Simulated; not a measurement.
Yb, configuration [Xe] 4f14 6s1 5d1 (not the ground configuration).

Method: Dirac Kohn-Sham, PBE, spin-unpolarised, spherical densities, point nucleus; open shells fill j = l - 1/2 first; computed with a radial shooting solver on a logarithmic mesh with Libxc functionals.

Energy parts (eV):
| part | energy |
|---|---|
| total | -383023.22 |
| kinetic | 425612.65 |
| electron-nucleus | -951301.71 |
| Hartree | 150683.97 |
| exchange-correlation | -8018.12 |

Orbitals (lengths in bohr, moments of r in powers of bohr; <r^-3> diverges for s and p1/2):
| orbital | occ. | eigenvalue (eV) | <r^-3> | <r^4> |
|---|---|---|---|---|
| 1s1/2 | 2 | -61168.44 | - | 7.553e-07 |
| 2s1/2 | 2 | -10356.73 | - | 0.0001156 |
| 2p1/2 | 2 | -9877.266 | - | 0.00007038 |
| 2p3/2 | 4 | -8830.142 | 13470 | 0.00009810 |
| 3s1/2 | 2 | -2334.068 | - | 0.004342 |
| 3p1/2 | 2 | -2122.760 | - | 0.003875 |
| 3p3/2 | 4 | -1900.499 | 2975 | 0.004960 |
| 3d3/2 | 4 | -1541.391 | 509.4 | 0.003443 |
| 3d5/2 | 6 | -1492.839 | 441.4 | 0.003714 |
| 4s1/2 | 2 | -458.9328 | - | 0.1054 |
| 4p1/2 | 2 | -373.4652 | - | 0.1175 |
| 4p3/2 | 4 | -323.1542 | 673.5 | 0.1512 |
| 4d3/2 | 4 | -182.7383 | 99.19 | 0.2075 |
| 4d5/2 | 6 | -173.5792 | 84.27 | 0.2254 |
| 5s1/2 | 2 | -54.3786 | - | 4.130 |
| 5p1/2 | 2 | -31.3833 | - | 7.429 |
| 5p3/2 | 4 | -25.3313 | 78.59 | 10.62 |
| 6s1/2 | 1 | -3.9180 | - | 550.0 |
| 4f5/2 | 6 | -3.3920 | 12.67 | 3.230 |
| 4f7/2 | 8 | -2.0765 | 11.98 | 4.744 |
| 5d3/2 | 1 | -0.7435 | 1.837 | 1612 |
| 5d5/2 | 0 | -0.5917 | 1.322 | 2433 |

The highest occupied level is 5d3/2 at -0.743 eV. The density falls to 0.001 e/bohr^3 at r = 4.91 bohr. Summed over all electrons, <r^2> = 79.16 bohr^2, which gives a Langevin (diamagnetic) susceptibility term of -62.7 x 10^-6 cm^3/mol.

The calculation behind this took 0.38 s (wall time) on one thread (processor not recorded).
